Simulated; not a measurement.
Correlation energies from several functionals, in hartree. Species: Am2+ [Rn] 5f7; Re+ [Xe] 4f14 5d5 6s1; Rf2+ [Rn] 5f14 7s2; Xe [Xe]. All-electron calculation, non-relativistic Kohn-Sham, r2SCAN, spin-polarised, spherical densities, point nucleus; meta-GGA in the generalised Kohn-Sham scheme. Program: a radial shooting solver on a logarithmic mesh with Libxc functionals. Every spin shell is full or empty, so the densities are truly spherical. Functionals are evaluated on that one density, not self-consistently.

PW92: Am2+ -9.9569; Re+ -7.6104; Rf2+ -11.119; Xe -5.1786
VWN5: Am2+ -9.9965; Re+ -7.6427; Rf2+ -11.162; Xe -5.2005
PZ: Am2+ -9.9605; Re+ -7.6097; Rf2+ -11.134; Xe -5.1792
Wigner: Am2+ -4.9723; Re+ -3.8547; Rf2+ -5.5503; Xe -2.8819
Chachiyo: Am2+ -9.8467; Re+ -7.5222; Rf2+ -11.010; Xe -5.1112
PBE: Am2+ -5.9427; Re+ -4.4481; Rf2+ -6.6952; Xe -2.9187
PBEsol: Am2+ -6.6270; Re+ -4.9854; Rf2+ -7.4496; Xe -3.2967
LYP: Am2+ -5.1157; Re+ -3.9429; Rf2+ -5.7068; Xe -2.7451
P86: Am2+ -6.6582; Re+ -4.9967; Rf2+ -7.4956; Xe -3.3098
PW91: Am2+ -6.3651; Re+ -4.7781; Rf2+ -7.1619; Xe -3.1492
AM05: Am2+ -9.4194; Re+ -7.1673; Rf2+ -10.537; Xe -4.8293
SCAN: Am2+ -5.9901; Re+ -4.4936; Rf2+ -6.7647; Xe -2.9039
r2SCAN: Am2+ -6.0008; Re+ -4.5093; Rf2+ -6.7666; Xe -2.9218

Run times: 4 timed runs behind this took 0.17 to 0.3 s of wall time each, on one thread (processor not recorded).
